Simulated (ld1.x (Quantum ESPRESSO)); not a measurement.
## V: excitation energies, all-electron against TM

| Property | Result |
| --- | --- |
| Element | V |
| Generator | ld1.x (Quantum ESPRESSO) 7.5 |
| Type | norm-conserving Troullier–Martins (Kleinman–Bylander form) |
| Functional | LDA (PZ) |
| Relativity | fully relativistic |
| Frozen core | [Ne] |
| Valence charge | 13 |
| Reference configuration | 3s2 3p6 3d3 4s2 4p0 |
| Partial waves | 3s (bound): rc 1.32 bohr; 3d (bound): rc 1.08 bohr; 3p (bound): rc 1.02 bohr |
| Local potential | the p channel |
| Core correction | Bessel-smoothed model core inside 0.95 bohr |

Open shells are filled in proportion to 2j + 1 (rel_dist='average').

Occupied shells without a wave of their own: 4s. They enter only through the test configuration that unscreens the potential, and ld1.x also counts them in the model core charge.

Energies are relative to the spin-unpolarised reference configuration 3s2 3p6 3d3 4s2 4p0; without spin polarisation the order of configurations can differ from experiment. The p channel is local and has no spin–orbit splitting in the pseudo-atom.

ld1.x takes every shell without a wave as core, so the model core holds the 4s electrons as well and exchange and correlation see them twice. This cancels in the reference configuration, but the file is broken for other ones, and its errors say nothing about a proper core correction.

| valence configuration | charge | ΔE all-electron (eV) | error AE − PS (meV) |
| --- | --- | --- | --- |
| 3s2 3p6 3d3 4s1 4p0 | +1 | 7.941 | -359 |
| 3s2 3p6 3d3 4s0 4p0 | +2 | 22.486 | -1288 |
| 3s2 3p6 3d2 4s0 4p0 | +3 | 51.644 | -1978 |
| 3s2 3p6 3d2 4s2 4p1 | 0 | 5.909 | +18 |
| 3s2 3p6 3d3 4s0 4p1 | +1 | 12.118 | -583 |
| 3s2 3p6 3d3 4s0 4p2 | 0 | 6.999 | -449 |
| 3s2 3p6 3d4 4s0 4p0 | +1 | 7.379 | -639 |

Levels in the configuration 3s2 3p6 3d4 4s0 4p0:

```csv
level,all-electron (eV),pseudo (eV)
3s j=1/2,-72.855,-73.442
3p j=1/2,-47.714,-47.735
3p j=3/2,-46.893,-47.735
3d j=3/2,-9.297,-9.872
3d j=5/2,-9.238,-9.814
```

A Bessel basis up to 400 Ry misses an occupied level by 2.19 Ry, so cutoffs and ghosts were not judged. The potential misses its own reference levels by up to 0.6 eV.

Time and hardware: the run behind this took 1.8 s of wall time on one thread (processor not recorded).
